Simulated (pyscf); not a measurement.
`[CH2-][CH2][OH]` → `[CH3][CH2][O-]` (hydrogen shift; singlet surface; H–O broken, C–H formed). PySCF, gas phase, ωB97X-D3(BJ)/def2-SVPD geometries. Correlated levels are frozen-core, on RHF or UHF. ΔMP2 is the change of the MP2 total energy from the triple- to the quadruple-zeta basis. Energies in kJ/mol from the reactant's lowest minimum found.

```json
[
 {"level": "PBE/def2-TZVPD", "barrier": "44.0", "reaction energy": "-101.2"},
 {"level": "B3LYP-D3(BJ)/def2-TZVPD", "barrier": "60.3", "reaction energy": "-102.1"},
 {"level": "PBE0-D3(BJ)/def2-TZVPD", "barrier": "53.6", "reaction energy": "-99.4"},
 {"level": "ωB97M-D3(BJ)/def2-TZVPD", "barrier": "62.0", "reaction energy": "-94.3"},
 {"level": "MP2/def2-QZVPPD", "barrier": "57.2", "reaction energy": "-90.9"},
 {"level": "CCSD/def2-TZVPPD", "barrier": "68.6", "reaction energy": "-94.5"},
 {"level": "CCSD(T)/def2-TZVPPD + ΔMP2(QZVPPD)", "barrier": "(withheld)", "reaction energy": "(withheld)"}
]
```

Fill in the missing entries.


- CCSD(T)/def2-TZVPPD + ΔMP2(QZVPPD), barrier: 63.7
- CCSD(T)/def2-TZVPPD + ΔMP2(QZVPPD), reaction energy: -90.8

Of the functionals in the table, ωB97M-D3(BJ) is closest to CCSD(T)/def2-TZVPPD + ΔMP2(QZVPPD) in the barrier (1.7 kJ/mol apart) and PBE least close (19.7 kJ/mol); that level has limits of its own. On the product side the descent keeps the saddle's mirror plane and so ends with the methyl group eclipsed, which is the top of the methyl rotation and no minimum, 15.0 kJ/mol over the lowest minimum found and 146.4 kJ/mol under the saddle at ωB97X-D3(BJ). This is the saddle that the search found; another between the same sides may lie lower. The CCSD(T) − MP2 part came from the unnamed code, without density fitting, on the same reference.
